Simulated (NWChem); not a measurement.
Molecule: C2H9BS; SMILES of its parts B.CSC

```xyz
13

B     -0.0026     1.7941     0.2876
H     -1.0243     2.2846    -0.1661
H     -0.0025     1.6191     1.4980
H      1.0181     2.2872    -0.1657
C     -1.3831    -0.8110     0.3105
S     -0.0001     0.0142    -0.4925
C      1.3850    -0.8072     0.3107
H     -1.3135    -0.6770     1.3993
H     -1.3982    -1.8754     0.0387
H     -2.2946    -0.3219    -0.0574
H      1.3150    -0.6733     1.3994
H      2.2953    -0.3158    -0.0573
H      1.4030    -1.8716     0.0390
```
Atoms are numbered in this order, from 1.

Level: PBE0/def2-SVP (NWChem), optimised geometry, unscaled harmonic frequencies. 

```tsv
frequency (cm⁻¹)	IR intensity (km/mol)
169	0.1
194	3.4
201	1.4
216	5.4
231	4.7
279	0.5
506	0.7
717	1.1
753	1.1
780	0.0
795	6.5
916	1.3
975	0.0
1001	19.0
1046	23.1
1083	92.6
1127	6.3
1128	1.2
1317	0.6
1342	2.5
1428	12.5
1435	2.9
1439	14.2
1446	21.0
2441	61.2
2538	153.3
2548	124.4
3069	10.4
3071	4.0
3193	1.2
3196	0.0
3203	0.4
3204	1.6
```

```
Property                                                                           Result
-----------------------------------------------------------------------  ----------------
zero-point energy                                                           67.1 kcal/mol
thermal correction to the enthalpy at 298.15 K (with zero-point energy)     72.1 kcal/mol
heat capacity Cv                                                         24.0 cal/(mol K)
entropy at 298.15 K and 1 atm (symmetry number 1)                        78.7 cal/(mol K)
dipole moment                                                                      4.89 D
```

Rigid rotor and harmonic oscillator.
